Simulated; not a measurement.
Reactions of C2H8OSi2 (`OC[SiH]1C[SiH2]1`).

Calculated with an electronic-structure code (gas phase, PBE0-D4/def2-TZVP geometries, no zero-point term in ΔE). CBS: MP2 limit from def2 TZ/QZ plus the TZ coupled-cluster correction, frozen cores. This one scheme is used for every species. DFT in def2-TZVPP. def2 core potentials past Kr. For Ga, In, Se outer-core shells are correlated without core-valence functions, which leaves a few kJ/mol of doubt a bond. Scalar relativity is left out up to krypton. Each species was taken in one conformer, which may not be the lowest. Close contacts that the SMILES don't draw, and that count in the energies: H···Si 1.64 Å in `OC[SiH]1C[SiH2]1`; H···Si 1.63 Å in `O[SiH]1C[SiH2]1`; O···B 1.68 Å in `BCO`.

```json
{"reaction": "`OC[SiH]1C[SiH2]1` + `[OH][GaH2]` → `O[SiH]1C[SiH2]1` + `O[CH2][GaH2]`", "ωB97X-V (eV)": "0.03", "HF/CBS(def2) (eV)": "-0.19"}
{"reaction": "`OC[SiH]1C[SiH2]1` → `C=CO[SiH2][SiH3]`", "ωB97X-V (eV)": "-1.49", "HF/CBS(def2) (eV)": "-2.23"}
{"reaction": "`OC[SiH]1C[SiH2]1` + `[F][In]([F])[SeH]` → `[SeH][SiH]1C[SiH2]1` + `O[CH2][In]([F])[F]`", "ωB97X-V (eV)": "0.16", "HF/CBS(def2) (eV)": "0.28"}
{"reaction": "`OC[SiH]1C[SiH2]1` + BH₃ → `BCO` + `C1[SiH2][SiH2]1`", "ωB97X-V (eV)": "-0.61", "HF/CBS(def2) (eV)": "-0.46"}
```

(1) Give the CCSD(T)/CBS values in the same order. (An estimate is asked.)

Largest T1 diagnostic: 0.016, for `O[CH2][In]([F])[F]`.

Results:

(1) The calculation gave: 0.01, -1.44, 0.20, -0.51 eV.

Wall-clock times of runs on species here (4 to 13 atoms): PBE0-D4/def2-TZVPP single point (11 runs), 0.45 to 4.2 s each on 2 to 4 threads; PBE0-D4/def2-TZVP vibrational analysis (9 runs), 3.5 s to 3.8 min each on 2 to 4 threads, plus one NVIDIA H100 GPU for one of the runs. They ran on various AMD EPYC, Arm Neoverse and Intel Xeon processors (where recorded). Some hosts and some GPUs were shared, and the program was a development build.
